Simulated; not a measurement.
A set of 12 reactions (hydrolysis), with CCSD(T)/CBS values in kJ/mol:

```json
{"reaction": "`N[Si](F)(F)F` + H₂O → `N[Si](O)(F)F` + H–F", "ΔE": "37.2"}
{"reaction": "`CSB(O)CF` + H₂O → `OB(O)CF` + CH₃SH", "ΔE": "-47.7"}
{"reaction": "`C[O][Mo](=[O])(=[O])[F]` + H₂O → `[O]=[Mo](=[O])([OH])[F]` + CH₃OH", "ΔE": "18.4"}
{"reaction": "`C[SiH](Cl)[Al]([F])[Cl]` + H₂O → `[OH][Al]([F])[Cl]` + `C[SiH2]Cl`", "ΔE": "-129.5"}
{"reaction": "`FB(S)[SiH2][SiH3]` + H₂O → `OB(F)[SiH2][SiH3]` + H₂S", "ΔE": "-63.9"}
{"reaction": "`CO[SiH]([SiH3])Cl` + H₂O → `CO[SiH](O)Cl` + SiH₄", "ΔE": "-117.4"}
{"reaction": "`OC([SiH3])[SiH2]Cl` + H₂O → `OC(O)[SiH3]` + `[SiH3]Cl`", "ΔE": "60.2"}
{"reaction": "`CCSB(O)O` + H₂O → `OB(O)O` + `CCS`", "ΔE": "-58.4"}
{"reaction": "`[O]=[Ta]([F])([F])[F]` + H₂O → `[O]=[Ta]([OH])([F])[F]` + H–F", "ΔE": "20.3"}
{"reaction": "`CCB(S)Cl` + H₂O → `CCB(O)S` + HCl", "ΔE": "-31.5"}
{"reaction": "`FCCC[SiH3]` + H₂O → `OCCC[SiH3]` + H–F", "ΔE": "7.2"}
{"reaction": "`B[SiH2]/C=C/O` + H₂O → `O/C=C/[SiH2]O` + BH₃", "ΔE": "-116.6"}
```

Isolated molecules relaxed with PBE0-D4/def2-TZVP; ΔE leaves out vibrations. CBS: MP2 limit from def2 TZ/QZ plus the TZ coupled-cluster correction, frozen cores. This one scheme is used for every species. Double bonds are as drawn, so ΔE can hold a change between cis and trans. DFT in def2-TZVPP. Elements past krypton have def2 core potentials. For Mo, Ta outer-core shells are correlated without core-valence functions, which leaves a few kJ/mol of doubt a bond. One conformer a species, not always the lowest.

Problem. Give the mean, mean absolute and largest difference (level minus CCSD(T)/CBS, kJ/mol) for: r2SCAN-D4, PBE0-D4, ωB97X-V, ωB97M-V, B2PLYP, PBE, PBE0, HF/def2-TZVPP, MP2/def2-TZVPP, CCSD(T)/def2-TZVPP, HF/def2-QZVPP, MP2/def2-QZVPP, HF/CBS(def2), CCSD/CBS(def2). (An estimate is asked.)

Solution. The program gave:
```csv
level,mean,mean absolute,largest
r2SCAN-D4,0.9,5.2,22.2
PBE0-D4,4.6,6.6,32.0
ωB97X-V,-3.1,5.0,-13.1
ωB97M-V,-3.5,5.3,-8.4
B2PLYP,-5.9,8.0,-13.7
PBE,5.8,9.9,44.7
PBE0,2.1,7.6,29.2
HF/def2-TZVPP,-21.9,26.1,-94.1
MP2/def2-TZVPP,-1.3,3.4,-11.0
CCSD(T)/def2-TZVPP,-3.2,3.2,-7.1
HF/def2-QZVPP,-21.8,26.7,-94.8
MP2/def2-QZVPP,0.5,4.3,-9.5
HF/CBS(def2),-21.8,26.8,-94.9
CCSD/CBS(def2),-3.3,3.8,-14.2
```

The largest T1 diagnostic in the set is 0.025, for `[O]=[Mo](=[O])([OH])[F]` (customary mark 0.02).

CCSD(T)/CBS is a level of theory with its own doubt, and the functionals carry their triple-zeta basis error, so these figures describe this set and don't rank the functionals.

Wall-clock times of runs on species here (2 to 15 atoms): PBE0-D4/def2-TZVPP single point (35 runs), 0.15 to 7.5 s each on 2 to 4 threads, plus one NVIDIA H100 GPU for one of the runs; wB97X-V/def2-TZVPP single point (35 runs), 0.4 to 15 s each on 2 to 4 threads, plus one NVIDIA H100 GPU for one of the runs; MP2/def2-QZVPP single point (23 runs), 3.2 to 39 s each on 2 to 4 threads, plus one NVIDIA H100 GPU for 2 of the runs; PBE0-D4/def2-TZVP vibrational analysis (26 runs), 0.8 s to 3.6 min each on 2 to 4 threads. They ran on various AMD EPYC, Arm Neoverse and Intel Xeon processors (where recorded). Some hosts and some GPUs were shared with other jobs. The program was a development build.
